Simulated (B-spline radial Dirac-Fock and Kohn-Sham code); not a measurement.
## X-ray scattering factor of Db⁷⁷⁺

System: Db⁷⁷⁺, 1s2 2s2 2p6 3s2 3p6 3d10 (predicted ground configuration).

Input file task.json (cfg lists n, l and occupation; rrms is the nuclear radius in fm):

```json
{"items": [{
  "Z": 105,
  "q": 77,
  "cfg": [[1, 0, 2], [2, 0, 2], [2, 1, 6], [3, 0, 2], [3, 1, 6], [3, 2, 10]],
  "A": 268,
  "rrms": 5.9599,
  "do": ["scatter"],
  "s": [0.0, 0.05, 0.1, 0.15, 0.2, 0.25, 0.3, 0.35, 0.4, 0.45, 0.5, 0.6, 0.7, 0.8, 0.9, 1.0, 1.1, 1.2, 1.4, 1.6, 1.8, 2.0, 2.5, 3.0, 3.5, 4.0, 5.0, 6.0],
  "pz": [0, 0.1, 0.14, 0.21, 0.3, 0.43, 0.62, 0.89, 1.3, 1.8, 2.6, 3.8, 5.5, 7.9, 11.0, 16.0, 23.0, 34.0, 48.0, 70.0, 100.0],
  "hv_scatter": [1000, 2000, 5000, 10000, 20000, 50000, 100000, 1000000]
}]}
```

Command: `python xray_run.py task.json out`

These are calculated numbers from an atomic code on a B-spline grid; the model is configuration-average Dirac-Fock orbitals. f₀ is the Fourier transform of the spherical electron density, S the Waller-Hartree incoherent function, and s = sin θ/λ. The electron scattering factor follows from the Mott-Bethe formula f_e = 0.023934 Å⁻¹·(Z − f₀)/s².

```
s (Å⁻¹)      f₀       S  f_e (Å)
      0  28.000   0.000        –
   0.05  27.994   0.005  737.221
    0.1  27.978   0.019  184.346
   0.15  27.949   0.043   81.961
    0.2  27.910   0.077   46.127
   0.25  27.860   0.120   29.540
    0.3  27.799   0.172   20.530
   0.35  27.726   0.234   15.098
    0.4  27.643   0.305   11.572
   0.45  27.549   0.385    9.154
    0.5  27.445   0.473    7.425
    0.6  27.206   0.676    5.172
    0.7  26.926   0.912    3.813
    0.8  26.609   1.178    2.932
    0.9  26.255   1.473    2.327
      1  25.868   1.794    1.894
    1.1  25.448   2.139    1.574
    1.2  25.000   2.505    1.330
    1.4  24.026   3.292    0.989
    1.6  22.967   4.133    0.767
    1.8  21.845   5.009    0.614
      2  20.684   5.903    0.505
    2.5  17.737   8.119    0.334
      3  14.945  10.190    0.239
    3.5  12.497  12.048    0.181
      4  10.480  13.686    0.141
      5   7.713  16.399    0.093
      6   6.204  18.524    0.066
```

f₀ starts at the number of electrons, 28, and has fallen to half at s ≈ 3.19 Å⁻¹. The sum of ⟨r²⟩ over the electrons is 0.3053 bohr². For an ion f_e diverges as s goes to zero, because of the net charge.
